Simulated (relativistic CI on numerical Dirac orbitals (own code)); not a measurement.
# Fm⁷⁵⁺: q coefficients and field-shift factors

Calculated at this level of theory: Dirac-Coulomb-Breit CI, separate exchange-only KLI orbitals for each configuration, derivatives by finite differences, unscaled Slater integrals, QED left out (own radial code, finite nucleus).

Configuration list (outside the closed core [Ne]): 3s²3p⁶3d⁷, 3s²3p⁵3d⁸, 3s²3p⁴3d⁹, 3s3p⁶3d⁸, 3p⁶3d⁹, 3s3p⁵3d⁹, 3s²3p⁶3d⁶4s, 3s²3p⁶3d⁶4p. Levels of other configurations are missing.

With x = (α/α₀)² − 1 an excitation energy changes as ω = ω₀ + qx; K = 2q/ω₀ is the relative enhancement. Terms are leading LS components, so labels can repeat. The field-shift factor is F = δν/δ⟨r²⟩ for the transition from the lowest level.

Lowest level 3s²3p⁶3d⁷ ⁴F9/2.

```tsv
Level	ω₀ (cm⁻¹)	q (cm⁻¹)	K	F (GHz/fm²)
3s²3p⁶3d⁷ ²P3/2	164492	28490	0.346	0.651
3s²3p⁶3d⁷ ²D5/2	263589	40450	0.307	7.73
3s²3p⁶3d⁷ ⁴F7/2	2279928	2.414e+06	2.12	283
3s²3p⁶3d⁷ ⁴F9/2	2343340	2.389e+06	2.04	283
3s²3p⁶3d⁷ ⁴P3/2	2407623	2.433e+06	2.02	286
3s²3p⁶3d⁷ ⁴P5/2	2437178	2.431e+06	1.99	286
3s²3p⁶3d⁷ ²H11/2	2437229	2.373e+06	1.95	286
3s²3p⁶3d⁷ ²P1/2	2442852	2.425e+06	1.99	282
3s²3p⁶3d⁷ ²F7/2	2545075	2.41e+06	1.89	287
3s²3p⁶3d⁷ ²F5/2	2588468	2.414e+06	1.87	288
3s²3p⁶3d⁷ ²D3/2	2824804	2.441e+06	1.73	296
3s²3p⁶3d⁷ ⁴F5/2	4636598	4.825e+06	2.08	567
3s²3p⁶3d⁷ ⁴P3/2	4696033	4.837e+06	2.06	566
```

At this charge energies of transitions that change n are usually good to better than 1 %, and those within a shell (Δn = 0) to a few per cent.
